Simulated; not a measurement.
Ideal-gas functions of `C1=[CH][Zn][O]1` at 800 K and 1 bar, from a frequency run at PBE0-D4/def2-TZVP.

Molar mass 107.43 g/mol, point group Cs (symmetry number 1), electronic degeneracy 1, moments of inertia 43.344, 92.091, 135.434 u Å². Harmonic wavenumbers (cm⁻¹, unscaled): 316, 363, 449, 570, 770, 888, 949, 1185, 1213, 1487, 3039, 3290.

Use S(trans) = R[1.5 ln M + 2.5 ln T − 1.1517]; rotational temperatures θ = 24.2544 K / I; S(rot) = R[ln(√π/σ · √(T³/θAθBθC)) + 1.5]; for each mode x = 1.438777 ν̃/T, S = R[x/(eˣ − 1) − ln(1 − e⁻ˣ)] and H = RT x/(eˣ − 1); 1 cm⁻¹ = 0.0119627 kJ/mol; R = 8.31446 J/(mol·K).

Question: By hand: the entropy, in J/(mol·K).

Answer: Translation 187.7. Rotation: θ = 0.5596, 0.2634, 0.1791 K, giving 115.7. Vibration, mode by mode: 13.12, 12.01, 10.31, 8.46, 6.24, 5.25, 4.81, 3.44, 3.30, 2.24, 0.23, 0.16, in all 69.6. Electronic 0.0. Sum 373.0 J/(mol·K).

Question: By hand: H − E and G − E in kJ/mol, counted from the electronic energy.

Answer: Zero-point energy ½ × 14519 × 0.0119627 = 86.8; thermal vibration 31.4; translation, rotation and pV give 4 RT = 26.6. H − E = 144.8 kJ/mol, and G − E = 144.8 − 800 × 373.0/1000 = -153.6 kJ/mol.

Vibration gives 19 % of the entropy.

Wall times of runs on this molecule (6 atoms): PBE0-D4/def2-TZVP relaxation, 37 s; PBE0-D4/def2-TZVP vibrational analysis, 1.8 min. They ran on 2 threads of Arm Neoverse V1. The hosts were shared, and the program was a development build.
